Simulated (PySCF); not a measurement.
A survey of ¹⁷O NMR shifts

Relativity neglected, gas phase, one conformer, averaged over atoms made equivalent by symmetry, fast rotation or ring inversion. σ from GIAO-PBE0/pcSseg-1; GFN2-xTB geometry; PySCF 2.14.

Shieldings were converted by a linear fit to measured shifts: ¹⁷O (scatter 10.7 ppm rms, 12.2 ppm with the 3 outliers that the fit left out vs liquid water, solution or neat liquid). Occasional misses reach two or three times the rms, and more in compound classes unlike the fitted ones.

Problem. Give the ¹⁷O shifts of `CC(C)[C@H]1COC(=O)C(=O)O1`, `C[S@](=O)c1cocn1`, `C=CCOC(=O)[C@@H](C)OC=O`, `CC[C@@H]1CC=C(CO)C1`, `C/C=C/COC(=O)OC(C)=O`.

Solution. 
```csv
compound,environment,δ (ppm)
[CH3:1][CH:2]([CH3:3])[C@H:4]1[CH2:5][O:6][C:7](=[O:8])[C:9](=[O:10])[O:11]1,O10: ester carbonyl oxygen,398.3
[CH3:1][CH:2]([CH3:3])[C@H:4]1[CH2:5][O:6][C:7](=[O:8])[C:9](=[O:10])[O:11]1,O8: ester carbonyl oxygen,397.4
[CH3:1][CH:2]([CH3:3])[C@H:4]1[CH2:5][O:6][C:7](=[O:8])[C:9](=[O:10])[O:11]1,O11: ester alkoxy oxygen,178.7
[CH3:1][CH:2]([CH3:3])[C@H:4]1[CH2:5][O:6][C:7](=[O:8])[C:9](=[O:10])[O:11]1,O6: ester alkoxy oxygen,149.9
[CH3:1][S@:2](=[O:3])[c:4]1[cH:5][o:6][cH:7][n:8]1,O6: aromatic ring oxygen,258.5
[CH3:1][S@:2](=[O:3])[c:4]1[cH:5][o:6][cH:7][n:8]1,O3: S=O oxygen,-12.0
[CH2:1]=[CH:2][CH2:3][O:4][C:5](=[O:6])[C@@H:7]([CH3:8])[O:9][CH:10]=[O:11],O11: ester carbonyl oxygen,373.0
[CH2:1]=[CH:2][CH2:3][O:4][C:5](=[O:6])[C@@H:7]([CH3:8])[O:9][CH:10]=[O:11],O6: ester carbonyl oxygen,327.1
[CH2:1]=[CH:2][CH2:3][O:4][C:5](=[O:6])[C@@H:7]([CH3:8])[O:9][CH:10]=[O:11],O9: ester alkoxy oxygen,174.9
[CH2:1]=[CH:2][CH2:3][O:4][C:5](=[O:6])[C@@H:7]([CH3:8])[O:9][CH:10]=[O:11],O4: ester alkoxy oxygen,150.9
CC[C@@H]1CC=C(CO)C1,alcohol oxygen,-9.5
[CH3:1]/[CH:2]=[CH:3]/[CH2:4][O:5][C:6](=[O:7])[O:8][C:9]([CH3:10])=[O:11],O11: ester carbonyl oxygen,407.6
[CH3:1]/[CH:2]=[CH:3]/[CH2:4][O:5][C:6](=[O:7])[O:8][C:9]([CH3:10])=[O:11],O7: ester carbonyl oxygen,276.9
[CH3:1]/[CH:2]=[CH:3]/[CH2:4][O:5][C:6](=[O:7])[O:8][C:9]([CH3:10])=[O:11],O8: ester alkoxy oxygen,218.8
[CH3:1]/[CH:2]=[CH:3]/[CH2:4][O:5][C:6](=[O:7])[O:8][C:9]([CH3:10])=[O:11],O5: ester alkoxy oxygen,115.3
```

Problem. Order these by ¹⁷O shift, lowest first.
A. C[SiH2]P1CCOCC1
B. O=C(c1ccccc1)C(F)(F)F
C. CCC1CCC(=O)CC1
D. CO[SiH]1CCPCC1

Solution. D (-37.8 ppm, oxygen bonded to C, Si), A (8.9 ppm, ether oxygen), B (528.1 ppm, ketone oxygen), C (580.1 ppm, ketone oxygen).

Time and hardware: 9 timed runs behind this (PBE0/pcSseg-1 NMR shielding; inputs of 13 to 23 atoms) needed 21 s to 3.1 min of wall time each (median 57 s), on one thread of various Arm Neoverse and Intel Xeon processors (where recorded). Some hosts were shared with other jobs.
